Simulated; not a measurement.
Reactions of CH₄OSSi, SMILES `CS[Si]O`.

Isolated molecules relaxed with PBE0-D4/def2-TZVP; ΔE leaves out vibrations. CBS: MP2 limit from def2 TZ/QZ plus the TZ coupled-cluster correction, frozen cores. Small cases extrapolate CCSD(T) itself. Functionals use def2-TZVPP. B3LYP here is the variant with VWN-RPA as its local correlation; programs differ in this. For Ge outer-core shells are correlated without core-valence functions, which leaves a few kJ/mol of doubt a bond. Scalar relativity is left out up to krypton. One conformer a species, not always the lowest.

```json
{"reaction": "`CS[Si]O` + H₂ → `O[SiH]` + CH₃SH", "HF/CBS(def2) (kJ/mol)": "70", "MP2/CBS(def2) (kJ/mol)": "118", "B3LYP-D4 (kJ/mol)": "106", "PBE0-D4 (kJ/mol)": "110", "CCSD(T)/CBS(def2) (kJ/mol)": "106"}
{"reaction": "`CS[Si]O` + H₂S → `O[Si]S` + CH₃SH", "HF/CBS(def2) (kJ/mol)": "5", "MP2/CBS(def2) (kJ/mol)": "15", "B3LYP-D4 (kJ/mol)": "11", "PBE0-D4 (kJ/mol)": "13", "CCSD(T)/CBS(def2) (kJ/mol)": "13"}
{"reaction": "`CS[Si]O` + `CCB(O)O` → `CCB(O)OC` + `O[Si]S`", "HF/CBS(def2) (kJ/mol)": "41", "MP2/CBS(def2) (kJ/mol)": "63", "B3LYP-D4 (kJ/mol)": "48", "PBE0-D4 (kJ/mol)": "57", "CCSD(T)/CBS(def2) (kJ/mol)": "55"}
{"reaction": "`CS[Si]O` + `[SH][GeH3]` → `C[S][GeH3]` + `O[Si]S`", "HF/CBS(def2) (kJ/mol)": "11", "MP2/CBS(def2) (kJ/mol)": "12", "B3LYP-D4 (kJ/mol)": "11", "PBE0-D4 (kJ/mol)": "13", "CCSD(T)/CBS(def2) (kJ/mol)": "11"}
```

Largest T1 diagnostic: 0.016, for `O[SiH]`.

Extrapolated directly: `CS[Si]O` + H₂ → `O[SiH]` + CH₃SH; `CS[Si]O` + H₂S → `O[Si]S` + CH₃SH.

Wall-clock times of runs on species here (2 to 15 atoms): PBE0-D4/def2-TZVPP single point (10 runs), 0.05 to 4.1 s each on 2 to 4 threads, plus one NVIDIA H100 GPU for one of the runs; PBE0-D4/def2-TZVP vibrational analysis (8 runs), 0.15 s to 4.5 min each on 2 to 4 threads. They ran on various AMD EPYC, Arm Neoverse and Intel Xeon processors (where recorded). Some hosts and some GPUs were shared, so the times are rough. The program was a development build.
